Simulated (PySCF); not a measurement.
The numbers are results of PySCF 2.14.0 with PBE-D3(BJ)/def2-TZVP // B3LYP-D3(BJ)/def2-SVP, not measurements. Gas-phase values, no solvent. One relaxed conformer stands for a flexible species; it need not be the lowest. Excitations are Tamm–Dancoff values on a coarser integration grid. The basis has no diffuse functions, so Rydberg states are missing or too high.

Reference species (SMILES): `C1=CC(C=O)=C([SiH2]1)C(F)(F)F` (O–C–C–C torsion 180°) (neutral, multiplicity 1).

* **T1 excitation (TDA)**: 2.12 eV
* **HOMO**: -6.31 eV
* **HOMO–LUMO gap**: 2.34 eV

Changed species: `O=CC1=C(C(F)(F)F)C=C[SiH2]1` (O–C–C–Si torsion 0°).

Problem. Predict the effect on the T1 excitation (TDA), HOMO and HOMO–LUMO gap.

Solution. the T1 excitation (TDA) decreases by 0.09 eV, to 2.03 eV; the HOMO rises by 0.18 eV, to -6.13 eV; the HOMO–LUMO gap drops by 0.12 eV, to 2.22 eV.
